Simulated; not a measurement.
Consider the silylene formation by 1,1-elimination: `[SiH3]/C=C/[SiH2]Cl` → `C=C[SiH3]` + `[SiH]Cl`.

Computed with an electronic-structure code on PBE0-D4/def2-TZVP structures; ΔE is electronic, products minus reactants. CCSD(T)/CBS adds triple-zeta CCSD(T) − MP2 to the extrapolated MP2 energy (def2 sets, frozen cores). This one scheme is used for every species. DFT in def2-TZVPP. B3LYP here is the variant with VWN-RPA as its local correlation; programs differ in this. One conformer a species, not always the lowest.

```tsv
level	ΔE (kJ/mol)
r2SCAN-D4	215.1
B3LYP-D4	192.2
PBE	186.2
BLYP	159.7
r2SCAN	212.2
PBE0	199.9
BHLYP	192.8
CCSD(T)/def2-SVP	185.2
```

**Question.** What does CCSD(T)/CBS give? (An estimate is asked.)

**Answer.** The calculation gave: +201.2 kJ/mol. The listed levels differ from it by 13.9, -9.0, -15.0, -41.5, 11.0, -1.3, -8.4, -16.0 kJ/mol.

**Question.** What do rigid-rotor, harmonic-oscillator terms from PBE0-D4/def2-TZVP frequencies (298.15 K, 1 bar) make of the CCSD(T)/CBS value? (Estimate.)

**Answer.** The program gave: ΔZPE = -4.9 kJ/mol, ΔH = +198.5 kJ/mol, ΔS = 161 J/(mol·K), ΔG = +150.6 kJ/mol.

Largest T1 diagnostic among the species: 0.013.

At CCSD(T), def2-SVP lies −16.0 kJ/mol from the extrapolated value and def2-TZVPP −5.6 kJ/mol. The D4 term adds +15.6 kJ/mol with B3LYP and +8.7 kJ/mol with PBE0; it sums over pairs of atoms, weighted by their polarisabilities, and B3LYP, whose exchange is more repulsive, gets the larger term. From BLYP to BHLYP (50 % exact exchange), in def2-TZVPP and without D4, ΔE moves by +33.2 kJ/mol.

CCSD(T)/CBS has its own doubt, a few kJ/mol and more with outer-core shells, so smaller differences from it don't rank the levels.

Wall-clock times of runs on species here (3 to 12 atoms): CCSD(T)/def2-SVP single point (3 runs), 0.55 to 4.5 s each; B3LYP-D4/def2-TZVPP single point (3 runs), 1.3 to 5.5 s each; PBE0-D4/def2-TZVP relaxation (3 runs), 5.5 to 29 s each; PBE0-D4/def2-TZVP vibrational analysis (3 runs), 11 s to 2.6 min each. They ran on 2 to 4 threads of Arm Neoverse V2 (where recorded). Some hosts were shared with other jobs. The program was a development build.
